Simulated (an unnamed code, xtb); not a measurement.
PBE against PBE0 for C2H6Cl2Si (SMILES [SiH3][C@@H](Cl)CCl), multiplicity 1. Each level is taken at its own relaxed geometries (xtb for GFN2-xTB; the unnamed code for the rest; where no basis is named, def2-TZVP; DFT functionals carry a dispersion term only where D3 is named).

The structure compared is the lowest at PBE0 among those that both levels reach and that pass the checks made (modes over 15 cm⁻¹, clear bonding, no singlet with degenerate open orbitals and, where defined, T1 under 0.022 for singlets or 0.03 for open shells and <S²> within 0.1 of the pure value). Its geometry at PBE0:

```xyz
11

Si     1.5373    -0.1154     0.1418
C     -0.2542     0.4919     0.3146
Cl    -0.3113     2.1324    -0.4022
C     -1.2480    -0.4308    -0.3381
Cl    -2.9431     0.0291    -0.0280
H      1.6517    -1.4625     0.7653
H      1.8773    -0.2049    -1.2994
H      2.4332     0.8386     0.8354
H     -0.4997     0.6148     1.3717
H     -1.1251    -1.4404     0.0586
H     -1.1182    -0.4528    -1.4197
```
Charge 0, spin multiplicity 1.

```json
[
 {"quantity": "mean Cl–C bond (Å)", "GFN2-xTB": "1.793", "PBE": "1.808", "PBE0": "1.787", "PBE − PBE0": "+0.021"},
 {"quantity": "mean C–C bond (Å)", "GFN2-xTB": "1.505", "PBE": "1.511", "PBE0": "1.505", "PBE − PBE0": "+0.006"},
 {"quantity": "mean C–H bond (Å)", "GFN2-xTB": "1.090", "PBE": "1.099", "PBE0": "1.091", "PBE − PBE0": "+0.008"},
 {"quantity": "mean C–Si bond (Å)", "GFN2-xTB": "1.920", "PBE": "1.912", "PBE0": "1.899", "PBE − PBE0": "+0.013"},
 {"quantity": "mean Si–H bond (Å)", "GFN2-xTB": "1.460", "PBE": "1.494", "PBE0": "1.484", "PBE − PBE0": "+0.009"},
 {"quantity": "highest mode (cm⁻¹)", "GFN2-xTB": "2992", "PBE": "3063", "PBE0": "3152", "PBE − PBE0": "-88"},
 {"quantity": "harmonic zero-point energy (kcal/mol)", "GFN2-xTB": "43.75", "PBE": "44.05", "PBE0": "45.60", "PBE − PBE0": "-1.55"}
]
```

The ab initio and DFT runs are restricted. Only some starts were tried; other isomers or loose complexes may lie lower. Modes are matched by rank, not by symmetry. 

PBE0 is itself an approximate functional, so these are differences between two approximations. Differences are taken before rounding.
Bonds are judged by distance (1.2 times the sum of covalent radii, 1.32 for bridging hydrogen, 1.5 where pieces are held stiffly; atoms across a flat four-ring of two O, N, S or halogen bridges, and doubly bridged s-block atoms, are not joined).
